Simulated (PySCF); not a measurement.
Someone meant to run CASSCF(6,7)/6-31G (PySCF) on H5AlAsF, singlet, at a GFN2-xTB geometry (such geometries of metal compounds can be far from the true shape).

The PySCF input:
```python
from pyscf import gto, scf, mcscf
import numpy

mol = gto.Mole()
mol.atom = '''
    Al   -0.63461680    0.35305408    1.39227865
    H     0.32736842   -0.61288172    2.13453058
    H    -2.13096013    0.01255568    1.26450329
    F    -0.14279353    1.92450181    1.27803235
    As    0.26044589   -0.55073326   -0.89851403
    H     1.66900819   -0.33905118   -0.45636526
    H     0.71074516   -0.79555618   -2.31572749
    H     0.36428399   -2.00108840   -0.57789160
'''
mol.basis = '6-31g'
mol.verbose = 4
mol.build()

mf = scf.RHF(mol)
mf.kernel()
mc = mcscf.CASSCF(mf, 7, 7)
mc.fix_spin_(ss=0.0)
mc.kernel()
occ = numpy.linalg.eigvalsh(mc.fcisolver.make_rdm1(mc.ci, mc.ncas, mc.nelecas))[::-1]
ss = mc.fcisolver.spin_square(mc.ci, mc.ncas, mc.nelecas)[0]
print('natural occupations', occ.round(4), ' <S^2>', round(ss, 4))
```

The log (banner, timings and long lists left out):

```
******** <class 'pyscf.scf.hf.RHF'> ********
method = RHF
initial guess = minao
damping factor = 0
level_shift factor = 0
DIIS = <class 'pyscf.scf.diis.CDIIS'>
diis_start_cycle = 1
diis_space = 8
diis_damp = 0
SCF conv_tol = 1e-09
SCF conv_tol_grad = None
SCF max_cycles = 50
direct_scf = True
direct_scf_tol = 1e-13
Set gradient conv threshold to 3.16228e-05
Initial guess from minao.
init E= -2577.04699501979
  HOMO = -0.321289786506377  LUMO = 0.026586619954482  gap/eV = 9.46620
cycle= 1 E= -2577.98714379898  delta_E= -0.94  |g|= 0.537  |ddm|= 2.22
  HOMO = -0.405890168592121  LUMO = 0.0528577434550064  gap/eV = 12.48317
cycle= 2 E= -2578.03716835676  delta_E= -0.05  |g|= 0.337  |ddm|= 0.728
  HOMO = -0.418515562491685  LUMO = 0.062152385036224  gap/eV = 13.07964
cycle= 3 E= -2578.05505365842  delta_E= -0.0179  |g|= 0.0305  |ddm|= 0.23
  HOMO = -0.418563862780606  LUMO = 0.0694232786184927  gap/eV = 13.27881
cycle= 4 E= -2578.05564916084  delta_E= -0.000596  |g|= 0.00548  |ddm|= 0.0887
  HOMO = -0.41866650852097  LUMO = 0.0695267349945801  gap/eV = 13.28441
cycle= 5 E= -2578.05566633685  delta_E= -1.72e-05  |g|= 0.00179  |ddm|= 0.0157
  HOMO = -0.418718777949704  LUMO = 0.0694805195661146  gap/eV = 13.28458
cycle= 6 E= -2578.05566738654  delta_E= -1.05e-06  |g|= 0.000427  |ddm|= 0.00355
  HOMO = -0.418727999578866  LUMO = 0.0695360739884978  gap/eV = 13.28634
cycle= 7 E= -2578.05566748999  delta_E= -1.03e-07  |g|= 9.18e-05  |ddm|= 0.00112
  HOMO = -0.418731924599522  LUMO = 0.0695255189473163  gap/eV = 13.28616
cycle= 8 E= -2578.05566749483  delta_E= -4.84e-09  |g|= 1.91e-05  |ddm|= 0.000238
  HOMO = -0.418728835106826  LUMO = 0.0695284397118034  gap/eV = 13.28616
cycle= 9 E= -2578.05566749501  delta_E= -1.83e-10  |g|= 3.7e-06  |ddm|= 4.54e-05
  HOMO = -0.418729068548113  LUMO = 0.06952783710241  gap/eV = 13.28615
Extra cycle  E= -2578.05566749503  delta_E= -1.36e-11  |g|= 1.49e-06  |ddm|= 7.76e-06
converged SCF energy = -2578.05566749503
Traceback (most recent call last):
  File "input.py", line 23, in <module>
  File "site-packages/pyscf/mcscf/mc1step.py", line 870, in kernel
  File "site-packages/pyscf/mcscf/casci.py", line 875, in check_sanity
  File "site-packages/pyscf/mcscf/casci.py", line 825, in ncore
AssertionError
```

Task: Find the mistake and give the fix.

Result: The active electrons leave an odd number for the core. The run stops with an error: `AssertionError`. Mend: 6 active electrons.
```diff
 mf.kernel()
-mc = mcscf.CASSCF(mf, 7, 7)
+mc = mcscf.CASSCF(mf, 7, 6)
 mc.fix_spin_(ss=0.0)
```
The mended run converges to -2578.10150 Eh.
